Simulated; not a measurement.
Values are calculated unless marked as measured or tabulated.
All-electron atom: Cn in [Rn] 5f14 6d10 7s1 7p1 (a chosen configuration; the ground configuration is not known).

Code: a radial shooting solver on a logarithmic mesh with Libxc functionals. Model: scalar-relativistic Kohn-Sham, BLYP, spin-polarised, spherical densities, point nucleus; open shells are filled with parallel spins first (spin-orbit coupling, left out, can overturn this in heavy ions).

Energy parts (eV):
part                       energy
total                 -1280884.59
kinetic                1730095.84
electron-nucleus      -3447210.97
Hartree                 454914.77
exchange-correlation    -18684.22

Orbitals (lengths in bohr, moments of r in powers of bohr; r(90%) holds 90 % of the orbital's charge):
| orbital | occ. | eigenvalue (eV) | <r^2> | <1/r> | <r> | r(90%) |
|---|---|---|---|---|---|---|
| 1s up | 1 | -193815.8 | 0.0001383 | 192.6 | 0.009712 | 0.0186 |
| 1s down | 1 | -193815.8 | 0.0001383 | 192.6 | 0.009712 | 0.0186 |
| 2s up | 1 | -39472.81 | 0.002015 | 45.24 | 0.04088 | 0.0648 |
| 2s down | 1 | -39472.80 | 0.002015 | 45.24 | 0.04088 | 0.0648 |
| 2p up | 3 | -29384.27 | 0.002131 | 31.38 | 0.04156 | 0.0685 |
| 2p down | 3 | -29384.26 | 0.002131 | 31.38 | 0.04156 | 0.0685 |
| 3s up | 1 | -10565.54 | 0.01317 | 16.00 | 0.1070 | 0.158 |
| 3s down | 1 | -10565.53 | 0.01317 | 16.00 | 0.1070 | 0.158 |
| 3p up | 3 | -7881.187 | 0.01601 | 12.28 | 0.1173 | 0.176 |
| 3p down | 3 | -7881.176 | 0.01601 | 12.28 | 0.1173 | 0.176 |
| 3d up | 5 | -6305.233 | 0.01369 | 11.04 | 0.1083 | 0.167 |
| 3d down | 5 | -6305.223 | 0.01369 | 11.04 | 0.1083 | 0.167 |
| 4s up | 1 | -3012.779 | 0.05892 | 6.961 | 0.2284 | 0.327 |
| 4s down | 1 | -3012.764 | 0.05892 | 6.961 | 0.2284 | 0.327 |
| 4p up | 3 | -2147.204 | 0.07545 | 5.580 | 0.2578 | 0.371 |
| 4p down | 3 | -2147.187 | 0.07545 | 5.580 | 0.2578 | 0.371 |
| 4d up | 5 | -1547.742 | 0.08143 | 4.989 | 0.2663 | 0.392 |
| 4d down | 5 | -1547.723 | 0.08143 | 4.989 | 0.2663 | 0.392 |
| 4f up | 7 | -991.0562 | 0.07364 | 4.628 | 0.2528 | 0.384 |
| 4f down | 7 | -991.0387 | 0.07364 | 4.628 | 0.2528 | 0.384 |
| 5s up | 1 | -779.0147 | 0.2274 | 3.287 | 0.4510 | 0.634 |
| 5s down | 1 | -778.9916 | 0.2274 | 3.287 | 0.4510 | 0.634 |
| 5p up | 3 | -491.9328 | 0.3088 | 2.658 | 0.5247 | 0.742 |
| 5p down | 3 | -491.9065 | 0.3088 | 2.658 | 0.5247 | 0.742 |
| 5d up | 5 | -273.9543 | 0.3970 | 2.268 | 0.5922 | 0.852 |
| 5d down | 5 | -273.9174 | 0.3970 | 2.268 | 0.5922 | 0.852 |
| 5f up | 7 | -74.7839 | 0.5861 | 1.828 | 0.7099 | 1.07 |
| 5f down | 7 | -74.7368 | 0.5859 | 1.828 | 0.7097 | 1.07 |
| 6s up | 1 | -139.9924 | 0.9476 | 1.489 | 0.9223 | 1.30 |
| 6s down | 1 | -139.9369 | 0.9473 | 1.489 | 0.9222 | 1.30 |
| 6p up | 3 | -63.5834 | 1.526 | 1.128 | 1.167 | 1.67 |
| 6p down | 3 | -63.4795 | 1.520 | 1.130 | 1.165 | 1.66 |
| 6d up | 5 | -10.4969 | 3.517 | 0.7493 | 1.735 | 2.65 |
| 6d down | 5 | -10.0628 | 3.452 | 0.7564 | 1.719 | 2.62 |
| 7s up | 1 | -11.7070 | 6.474 | 0.5328 | 2.391 | 3.50 |
| 7s down | 0 | -10.9452 | 6.491 | 0.5343 | 2.391 | 3.51 |
| 7p up | 1 | -2.2285 | 20.48 | 0.3014 | 4.174 | 6.47 |

The highest occupied level is 7p up at -2.229 eV. The configuration is held as typed, so some empty levels lie below it. Spin moment in Bohr magnetons: 2. Summed over all electrons, <r^2> = 90.00 bohr^2, which gives a Langevin (diamagnetic) susceptibility term of -71.3 x 10^-6 cm^3/mol.

Cost: the calculation behind this took 0.49 s on one thread (processor not recorded).
